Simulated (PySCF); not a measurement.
## [Pm(CO3)]+ at several levels of theory

Computed with PySCF 2.14.0 (density fitting, no spin-orbit coupling) at the geometry relaxed with PBE0:

```xyz
5
[Pm(CO3)]+ (singlet in the valence; each metal's 4f electrons, 4 of them, lie in its core potential, out of spins and levels)
Pm    0.0000    0.0000   -0.4892
O     1.0986    0.0000    1.2580
O    -1.0986    0.0000    1.2580
C     0.0000    0.0000    2.0894
O     0.0000    0.0000    3.2632
```

```json
{"level": "PBE0", "basis": "Pm lcecp-1-SVP with ECP50, O def2-SVP, C def2-SVP", "state": "singlet", "HOMO (eV)": "-12.43", "gap (eV)": "4.52", "charge on Pm1 (e)": "1.50", "population of f-type functions on Pm1 (polarisation alone where 4f lies in the core)": "0.09", "dipole about the centre of mass (D)": "11.03", "largest force component (eV/Å)": "0.01"}
{"level": "wB97X", "basis": "the same", "state": "singlet", "HOMO (eV)": "-14.69", "gap (eV)": "8.91", "charge on Pm1 (e)": "1.55", "population of f-type functions on Pm1 (polarisation alone where 4f lies in the core)": "0.09", "dipole about the centre of mass (D)": "11.72", "largest force component (eV/Å)": "0.12"}
{"level": "r2SCAN", "basis": "the same", "state": "singlet", "HOMO (eV)": "-11.15", "gap (eV)": "3.05", "charge on Pm1 (e)": "1.49", "population of f-type functions on Pm1 (polarisation alone where 4f lies in the core)": "0.08", "dipole about the centre of mass (D)": "10.77", "largest force component (eV/Å)": "0.56"}
```

In the lcecp rows the 4f levels are missing from HOMO and gap, and the state counts the valence alone.

Charges are Mulliken's, which hang on the basis. The relaxation used the grid (50, 194), these runs (75, 302) or, all-electron (x2c bases, spin-free X2C Hamiltonian), (99, 590).

(1) What does PBE0 with Pm lcecp-1-TZVP with ECP50, O def2-TZVP, C def2-TZVP give here?

An lcecp potential fixes the number of 4f electrons, so in runs with it no electron can move into or out of that shell.

## Answers

(1) state singlet, HOMO (eV) -12.38, gap (eV) 4.56, charge on Pm1 (e) 1.72, population of f-type functions on Pm1 (polarisation alone where 4f lies in the core) 0.09, dipole about the centre of mass (D) 11.23, largest force component (eV/Å) 0.47. Time: 12 s on 2 threads of Arm Neoverse V1, on a shared host, from free ions and atoms.
